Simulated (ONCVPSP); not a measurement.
# cerium ONCV: all-electron and pseudo phase curves

| Property | Result |
| --- | --- |
| Element | Ce |
| Generator | ONCVPSP 4.0.1 |
| Type | optimised norm-conserving Vanderbilt (ONCV) |
| Functional | PBE |
| Relativity | fully relativistic |
| Frozen core | [Kr] 4d10 |
| Valence charge | 12 |
| Reference configuration | 4f1 5s2 5p6 5d1.5 6s1.5 |
| Partial waves | 5s+6s: rc 2.70 bohr, ncon 4, nbas 7, qcut 4.9 1/bohr, 2 projectors; 5p: rc 2.70 bohr, ncon 5, nbas 9, qcut 5 1/bohr, 2 projectors, debl 0.7 Ha; 5d: rc 4.00 bohr, ncon 3, nbas 7, qcut 3.7 1/bohr, 3 projectors, debl 3.5 Ha; 4f: rc 1.70 bohr, ncon 3, nbas 7, qcut 12.1 1/bohr, local |
| Local potential | the f channel |
| Core correction | Teter function, fcfact 2, rcfact 1.75 |

Open shells are filled in proportion to 2j + 1.

In the p channel the program set the typed energies aside and used -0.794, 0.250 Ha (j = l + 1/2; the other j can differ).

The phase is arctan(r·R′/R) of the radial function R(r), unwrapped; energies in Ha, scanned from -3 to 5 Ha. A pole is an energy at which the radial function vanishes at the test radius. The pseudo phase is shifted by a multiple of π to meet the all-electron one at the reference energy, and phase errors are pseudo minus all-electron; the curves can meet again beyond the range given. Levels narrower than the energy grid can be missing from the lists of poles. Where the grid stepped over a known ghost or core level, its pole and its step of π were put in at the level’s energy.

| channel | radius (bohr) | reference energy (Ha) | poles, all-electron | poles, pseudo | unbroken range about the reference energy with phases within 0.05 rad | phase error 1 Ha above the reference energy (rad) |
| --- | --- | --- | --- | --- | --- | --- |
| s | 2.74 | -0.13 | -1.37, 2.06 | -1.37, 2.00, 4.73 | below 2.9 | -0.002 |
| p3/2 | 2.74 | -0.79 | -0.58, 2.83 | -1.68, -0.58, 2.82 | -1.7 to 4.3 | +0.000 |
| p1/2 | 2.74 | -0.89 | -0.72, 2.64 | -1.07, -0.72, 2.63 | -1.1 to 4.2 | +0.000 |
| d5/2 | 4.07 | -0.09 | 0.03, 1.33, 3.46 | 0.05, 1.95, 3.46 | -0.1 to 0.1 | +2.079 |
| d3/2 | 4.07 | -0.10 | 0.01, 1.31, 3.43 | 0.04, 2.28, 3.43 | -0.1 to 0.0 | +2.139 |
| f7/2 | 1.73 | -0.16 | 0.20 | 0.24 | -0.4 to 0.5 | +0.101 |
| f5/2 | 1.73 | -0.17 | 0.18 | 0.24 | -0.3 to 0.4 | +0.109 |

Note: ghosts flagged at negative energy: s at -223.2 eV, p3/2 at -45.8 eV, p1/2 at -29.2 eV; GHOST(+) flagged for d5/2 at 53.7 eV, d3/2 at 64.5 eV, d5/2 at 190.0 eV, d3/2 at 191.0 eV. A true bound ghost makes a file unfit for plane-wave use.

Phases in the d5/2 channel:

```tsv
E (Ha)	all-electron	pseudo
-2.98	1.458	1.458
-2.54	1.447	1.447
-2.10	1.433	1.433
-1.66	1.412	1.414
-1.22	1.379	1.384
-0.78	1.312	1.326
-0.34	1.019	1.079
0.10	-1.695	-1.625
0.54	-3.708	-1.906
0.98	-4.593	-2.749
1.42	-4.735	-4.284
1.86	-4.896	-4.612
2.30	-7.065	-7.673
2.74	-7.729	-7.774
3.18	-7.819	-7.823
3.62	-7.872	-7.877
4.06	-7.936	-8.232
4.50	-8.142	-10.888
4.94	-10.658	-10.952
```

The ONCVPSP run behind this took 12 s on one thread (processor not recorded).
